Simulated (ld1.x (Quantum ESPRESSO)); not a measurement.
## An odd input for ld1.x (Quantum ESPRESSO) 7.5 (Np)

Command:

```bash
ld1.x < Np.in > Np.out
```

Input:

```
&input
   title='Np', zed=93., rel=1, dft='REVPBE', iswitch=3, dx=0.03,
   config='[Rn] 5f4 6d1 7s1 7p1',
   nld=4, rlderiv=3.75, eminld=-4.0, emaxld=5.0, deld=0.02
 /
 &inputp
   pseudotype=2, tm=.true., lloc=0,
   nlcc=.true., rcore=1.15,
   file_pseudopw='Np.UPF', file_wfcaegen='ae.wfc', file_wfcncgen='nc.wfc', file_beta='beta', file_chi='chi'
 /
4
6P  2  1   6.00   0.00  2.60  2.60  0.0
6D  3  2   1.00   0.00  3.45  3.45  0.0
5F  4  3   4.00   0.00  1.40  1.40  0.0
7S  1  0   1.00   0.00  2.70  2.70  0.0
 &test
   configts(1)='5f4 6p6 6d1 7s1 7p1'
 /
```

This is an input that runs to its end, with one change: mesh step dx=0.03. The unchanged file is no sound one. ld1.x takes every shell without a wave as core, so the model core holds the 7p electrons as well and exchange and correlation see them twice. This cancels in the reference configuration, but the file is broken for other ones, and its errors say nothing about a proper core correction.

How does the run end?

The program runs through. The occupied levels of the test differ from the all-electron ones by at most 0.01489 Ry (unchanged input: 0.01431 Ry).

```
     n l     nl             e AE (Ry)        e PS (Ry)    De AE-PS (Ry)
     4 3     5F   1( 4.00)       -0.41747       -0.41744       -0.00003
     2 1     6P   1( 6.00)       -1.86877       -1.86877        0.00000
     3 2     6D   1( 1.00)       -0.24339       -0.24339       -0.00000
     1 0     7S   1( 1.00)       -0.37566       -0.37566       -0.00000
     3 1     7P   1( 1.00)       -0.12958       -0.11469       -0.01489  !

     eps = 4.5E-15  iter = 16

     Etot =  -57535.593128 Ry,  -28767.796564 Ha, -782811.623749 eV
     Etotps =  -106.301515 Ry,     -53.150757 Ha,   -1446.305790 eV

     Ekin =      60.776611 Ry,      30.388305 Ha,     826.907918 eV
     Encl =    -131.407368 Ry,     -65.703684 Ha,   -1787.888323 eV
     Ehrt =      74.025589 Ry,      37.012795 Ha,    1007.169449 eV
     Ecxc =     -36.069945 Ry,     -18.034972 Ha,    -490.756600 eV
     (Ecc =     -20.567090 Ry,     -10.283545 Ha,    -279.829512 eV)
     Epseu=     -73.626402 Ry,     -36.813201 Ha,   -1001.738234 eV

     ---------------------- End of pseudopotential test ----------------------
```

Of two timed runs behind this, the shorter needed 0.74 s of wall time and the longer 2.8 s, on one thread (processor not recorded).
